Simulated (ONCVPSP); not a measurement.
# gold (Au): ONCV pseudisation with PBEsol, fully relativistic reference atom.

* Element: gold
* Generator: ONCVPSP 4.0.1
* Type: optimised norm-conserving Vanderbilt (ONCV)
* Functional: PBEsol
* Relativity: fully relativistic
* Frozen core: [Xe] 4f14
* Valence charge: 11
* Reference configuration: 5d10 6s0.5 6p0.5
* Partial waves: 6s: rc 2.25 bohr, ncon 4, nbas 9, qcut 2.2 1/bohr, 1 projector; 6p: rc 3.30 bohr, ncon 4, nbas 8, qcut 2.4 1/bohr, 1 projector; 5d: rc 2.30 bohr, ncon 3, nbas 8, qcut 7.5 1/bohr, 2 projectors, debl 2.8 Ha
* Local potential: polynomial inside 2.00 bohr (lpopt 2, dvloc0 2 Ha)
* Core correction: none

Open shells are filled in proportion to 2j + 1.

All-electron outer shells of the reference configuration (PBEsol, scalar-relativistic, ld1.x):

| shell | level (eV) | outermost node (bohr) | outermost maximum (bohr) |
| --- | --- | --- | --- |
| 4f | -82.35 | – | 0.37 |
| 5p | -60.99 | 0.52 | 0.96 |
| 5d | -8.05 | 0.56 | 1.21 |
| 6s | -6.67 | 1.11 | 2.29 |
| 6p | -1.32 | 1.32 | 3.47 |

**Question.** Does the generator finish with these settings?

**Answer.** Yes, a potential is produced and its reference levels are reproduced.

**Question.** Estimate the cutoffs (Ha) at which the residual kinetic energy of the hardest occupied pseudo-wave falls to 1 and 0.1 mHa per electron.

**Answer.** 25 Ha and 45 Ha.

**Question.** What does a ghost test show?

**Answer.** No bound ghost flagged; no localised positive-energy state flagged.

**Question.** Which valence shell sets the plane-wave cutoff?

**Answer.** 6s: 25 Ha for 1 mHa per electron, against 18 Ha for 5d.

Its largest configuration-test error is +1.3 meV (5d10 6s1 6p0). 1 of 4 tests not solved or not reliable.

The ONCVPSP run behind this took 5.6 s of wall time on one thread (processor not recorded).
